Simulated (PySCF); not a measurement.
C₅H₆N₂.
SMILES with atom numbers: `[NH2:1][c:2]1[cH:3][cH:4][cH:5][n:6][cH:7]1` (hydrogens: H8, H9 on N1; H10 on C3; H11 on C4; H12 on C5; H13 on C7)

Method: PySCF, PBE0-D3(BJ)/def2-SVP geometry optimisation, gas phase; density fitting, grid level 1; the optimiser is geomeTRIC in internal coordinates, started from an MMFF94s structure.

Geometry at step 1:
```
atom  x, y, z in Å
N1      0.6263    0.5624    1.9694
C2      0.3079    0.2614    0.6752
C3     -0.1500   -1.0216    0.3399
C4     -0.5929   -1.2384   -0.9510
C5     -0.5632   -0.1766   -1.8600
N6     -0.0053    0.9908   -1.5688
C7      0.2136    1.2774   -0.3046
H8      1.0149    1.4800    2.1036
H9      0.7923   -0.1430    2.6660
H10    -0.1082   -1.8355    1.0681
H11    -1.0659   -2.1840   -1.2289
H12    -1.0739   -0.2510   -2.8264
H13     0.6045    2.2783   -0.0826
```

**Question.** What forces act on the atoms?

**Answer.** 
```json
{"atom": "N1", "Fx (eV/Å)": "0.111", "Fy (eV/Å)": "0.587", "Fz (eV/Å)": "-0.319"}
{"atom": "C2", "Fx (eV/Å)": "-1.195", "Fy (eV/Å)": "-0.084", "Fz (eV/Å)": "0.844"}
{"atom": "C3", "Fx (eV/Å)": "0.636", "Fy (eV/Å)": "-0.052", "Fz (eV/Å)": "-0.246"}
{"atom": "C4", "Fx (eV/Å)": "-0.722", "Fy (eV/Å)": "0.210", "Fz (eV/Å)": "-0.243"}
{"atom": "C5", "Fx (eV/Å)": "0.117", "Fy (eV/Å)": "-0.533", "Fz (eV/Å)": "-0.196"}
{"atom": "N6", "Fx (eV/Å)": "-1.655", "Fy (eV/Å)": "0.802", "Fz (eV/Å)": "-0.213"}
{"atom": "C7", "Fx (eV/Å)": "1.989", "Fy (eV/Å)": "-0.758", "Fz (eV/Å)": "0.065"}
{"atom": "H8", "Fx (eV/Å)": "0.217", "Fy (eV/Å)": "0.060", "Fz (eV/Å)": "0.429"}
{"atom": "H9", "Fx (eV/Å)": "0.068", "Fy (eV/Å)": "-0.105", "Fz (eV/Å)": "-0.012"}
{"atom": "H10", "Fx (eV/Å)": "-0.080", "Fy (eV/Å)": "0.038", "Fz (eV/Å)": "0.070"}
{"atom": "H11", "Fx (eV/Å)": "0.144", "Fy (eV/Å)": "-0.040", "Fz (eV/Å)": "-0.039"}
{"atom": "H12", "Fx (eV/Å)": "0.467", "Fy (eV/Å)": "-0.225", "Fz (eV/Å)": "-0.248"}
{"atom": "H13", "Fx (eV/Å)": "-0.097", "Fy (eV/Å)": "0.101", "Fz (eV/Å)": "0.109"}
```

The largest, 2.13 eV/Å, acts on C7; the rms over all components is 0.569 eV/Å. The forces sum to zero within rounding, as they must for an isolated molecule in no field.

**Question.** Give the force on C7 in Eh/bohr and in nN.

**Answer.** 2.129 eV/Å ÷ 51.422 = 0.04141 Eh/bohr, and 2.129 eV/Å × 1.602 = 3.41 nN.

**Question.** How far is this geometry from the end of the optimisation?

**Answer.** 0.339 eV above it, and 0.112 Å rms away after alignment. The bonds farthest from their final lengths, with half the difference of the two atoms' forces along the bond (positive lengthens):

```csv
bond,now (Å),final (Å),force along bond (eV/Å)
N1–C2,1.366,1.376,-0.33
N6–C7,1.315,1.323,+0.27
C3–C4,1.382,1.389,+0.20
N1–H9,1.005,1.011,+0.35
N1–H8,1.006,1.011,-0.17
C2–C7,1.415,1.410,-0.08
```

The angle farthest from its final value is C2–N1–H9, 122.7° against 116.9°.

The cost below is that of the whole optimisation. Rough CPU time on one thread of a shared machine: about 60 s.

Timing: the PBE0-D3(BJ)/def2-SVP geometry optimisation behind this (13 atoms in its input) needed 63 s of wall time on one thread (processor not recorded).
